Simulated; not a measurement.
Isolated molecules relaxed with PBE0-D4/def2-TZVP; ΔE leaves out vibrations. CCSD(T)/CBS adds triple-zeta CCSD(T) − MP2 to the extrapolated MP2 energy (def2 sets, frozen cores). Functionals use def2-TZVPP. One conformer a species, not always the lowest.

Reaction (ligand exchange at the Si–O bond): `OC(=S)O[SiH3]` + `CC(C)S` → `CC(C)S[SiH3]` + `OC(O)=S`

`OC(=S)O[SiH3]`:

Z-matrix (Å, degrees):
```
Si
O 1 1.701
H 1 1.480 2 101.0
H 1 1.477 2 110.3 3 -117.3
H 1 1.477 2 110.3 3 117.3
C 2 1.308 1 120.0 3 -180.0
S 6 1.644 2 125.0 1 0.0
O 6 1.322 2 110.2 1 -180.0
H 8 0.966 6 106.9 2 180.0
```

`CC(C)S`:

```xyz
12

C     0.019   -0.360    1.281
C     0.535    0.077   -0.079
C    -0.338   -0.425   -1.215
S     0.789    1.879   -0.161
H     0.669   -0.011    2.083
H    -0.983    0.041    1.458
H    -0.045   -1.451    1.332
H     1.552   -0.306   -0.214
H    -0.406   -1.517   -1.191
H    -1.352   -0.026   -1.125
H     0.059   -0.121   -2.184
H    -0.500    2.220    0.014
```

`CC(C)S[SiH3]`:

Z-matrix (Å, degrees):
```
C
C 1 1.516
H 1 1.091 2 112.0
H 1 1.092 2 110.5 3 -120.4
H 1 1.094 2 110.0 3 120.1
C 2 1.518 1 112.0 3 -179.2
S 2 1.840 1 112.0 3 60.4
H 2 1.094 1 109.9 3 -57.8
H 6 1.093 2 109.9 1 58.0
H 6 1.093 2 110.7 1 -61.1
H 6 1.091 2 111.5 1 178.3
Si 7 2.123 2 101.1 1 -72.2
H 12 1.483 7 105.9 2 -170.8
H 12 1.488 7 113.4 2 69.6
H 12 1.488 7 110.2 2 -51.4
```

`OC(O)=S`:

Cartesian coordinates in Å:
```
O 0.127 -0.948 0.407
C 0.113 0.314 -0.029
O -0.930 0.527 -0.809
S 1.226 1.439 0.345
H 0.908 -1.042 0.968
H -1.445 -0.289 -0.882
```

(1) Is it downhill or uphill in electronic energy at CCSD(T)/CBS, and by how much? (An estimate is asked.)

(2) What do these levels give: r2SCAN-D4, PBE0-D4, B2PLYP, PBE, HF/CBS(def2), CCSD/CBS(def2)? (Best estimate.)

Largest T1 diagnostic among the species: 0.016.

## Answers

(1) The program gave: Uphill: ΔE = +0.41 eV.

(2) Computed: r2SCAN-D4 0.36, PBE0-D4 0.31, B2PLYP 0.44, PBE 0.29, HF/CBS(def2) 0.56, CCSD/CBS(def2) 0.43 eV.

From PBE to PBE0 (25 % exact exchange), in def2-TZVPP and without D4, ΔE moves by +0.03 eV. In def2-TZVPP, CCSD(T) changes the Hartree–Fock value by −0.11 eV (the triples alone add −0.02 eV) and MP2 changes it by −0.13 eV.

Wall-clock times of runs on species here (6 to 15 atoms): PBE0-D4/def2-TZVPP single point (4 runs), 1.2 to 3.2 s each on 2 to 4 threads, plus one NVIDIA H100 GPU for one of the runs; r2SCAN-D4/def2-TZVPP single point (4 runs), 1.9 to 5.5 s each on 2 to 4 threads, plus one NVIDIA H100 GPU for one of the runs; CCSD(T)/def2-TZVPP single point (4 runs), 4.7 s to 2 min each on 2 to 4 threads, plus one NVIDIA H100 GPU for one of the runs; PBE0-D4/def2-TZVP vibrational analysis (2 runs), 34 to 93 s each on 2 to 4 threads. They ran on various AMD EPYC, Arm Neoverse and Intel Xeon processors (where recorded). Some hosts and some GPUs were shared, so the times are rough. The program was a development build.
